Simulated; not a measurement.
Consider the substitution at a C–C bond: `CCCC(C)O` + `[NH2][AlH][OH]` → `C[O][AlH][NH2]` + `CCC(C)O`.

Program: an electronic-structure code. Geometries: PBE0-D4/def2-TZVP. ΔE: electronic, gas phase. CCSD(T)/CBS adds triple-zeta CCSD(T) − MP2 to the extrapolated MP2 energy (def2 sets, frozen cores). This one scheme is used for every species. Each species was taken in one conformer, which may not be the lowest.

```tsv
species	HF/def2-QZVPP energy (Eh)
`CCCC(C)O`	-271.31087
`[NH2][AlH][OH]`	-373.73924
`C[O][AlH][NH2]`	-412.77170
`CCC(C)O`	-232.26122
```

Task: Work out ΔE.

Result: ΔE = (-412.77170) + (-232.26122) − (-271.31087) − (-373.73924) = 0.01719 Eh = +0.47 eV. CCSD(T)/CBS gives +0.64 eV.

Largest T1 diagnostic among the species: 0.011.

From BLYP to BHLYP (50 % exact exchange), in def2-TZVPP and without D4, ΔE moves by +0.05 eV. At CCSD(T), def2-SVP lies −0.14 eV from the extrapolated value and def2-TZVPP −0.03 eV. In def2-TZVPP, CCSD(T) changes the Hartree–Fock value by +0.14 eV (the triples alone add +0.01 eV) and MP2 changes it by +0.20 eV.

Wall-clock times of runs on species here: PBE0-D4/def2-TZVP vibrational analysis (2 runs), 62 s to 2.1 min each. They ran on 2 to 4 threads of Intel Xeon 6975P-C (where recorded). Some shared hosts; development build.
